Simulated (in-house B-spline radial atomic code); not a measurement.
Configurations of Bk II (Bk+), with energies counted from [Rn] (5f5/2)6 (5f7/2)3 7s1. All numbers are computed (Dirac-Hartree-Fock, average of each configuration as written; Fermi nucleus of rms radius 5.81532 fm) with an all-electron radial atomic-structure program (B-spline basis), not measured. Energies include first-order Breit, QED and recoil terms.

Occupations are held fixed; configurations that lie above the ionisation limit could autoionise.

```
                                                      configuration  E - E(ref) (eV)  highest orbital  its <r> (bohr)
                                         [Rn] (5f5/2)5 (5f7/2)4 7s1           2.2523            7s1/2           3.848
                                [Rn] (5f5/2)5 (5f7/2)3 7s1 (7g7/2)1           13.171            7g7/2           31.68
                                         [Rn] (5f5/2)2 (5f7/2)7 9s1           13.688            9s1/2           13.83
                                    [Rn] (5f5/2)3 (5f7/2)6 (8g7/2)1           15.282            8g7/2           42.99
                                [Rn] (5f5/2)3 (5f7/2)5 (6g7/2)1 7s1           16.253            6g7/2           21.95
[Xe] 4f14 5d10 (5f5/2)4 (5f7/2)5 6s2 (6p1/2)1 (6p3/2)4 7s1 (8d3/2)1           45.704            8d3/2           14.17
[Xe] 4f14 (5d3/2)3 (5d5/2)6 (5f5/2)2 (5f7/2)7 6s2 6p6 7s1 (11p1/2)1            148.2           11p1/2           32.18
```

(1) Order these further configurations by energy, lowest first.
A. [Rn] (5f5/2)1 (5f7/2)7 7s1 (11p3/2)1
B. [Rn] (5f5/2)3 (5f7/2)6 7s1
C. [Xe] 4f14 5d10 (5f5/2)2 (5f7/2)7 6s2 (6p1/2)1 (6p3/2)4 7s1 (11p3/2)1
D. [Rn] (5f5/2)1 (5f7/2)8 (8p1/2)1
E. [Rn] (5f5/2)2 (5f7/2)7 7s1

(2) How far above the reference does [Xe] 4f14 5d10 (5f5/2)6 (5f7/2)3 6s2 (6p1/2)2 (6p3/2)3 7s1 (8g9/2)1 lie?

(3) How far above the reference does [Xe] 4f14 (5d3/2)3 (5d5/2)6 (5f5/2)1 (5f7/2)8 6s2 6p6 7s1 (10d5/2)1 lie?

(4) How far above the reference does [Xe] 4f14 5d10 (5f5/2)4 (5f7/2)5 6s2 (6p1/2)1 (6p3/2)4 7s1 (11g7/2)1 lie?

## Answers

(1) B (5.039 eV), E (5.5677 eV), D (12.518 eV), A (17.623 eV), C (48.109 eV).

(2) 30.475 eV; its least bound orbital is 8g9/2 with <r> = 42.91 bohr.

(3) 146.83 eV; its least bound orbital is 10d5/2 with <r> = 30.93 bohr.

(4) 47.891 eV; its least bound orbital is 11g7/2 with <r> = 85.63 bohr.

Time and hardware: 16 timed runs behind this took 3 to 16 s of wall time each (median 8.5 s), on one thread (processor not recorded).
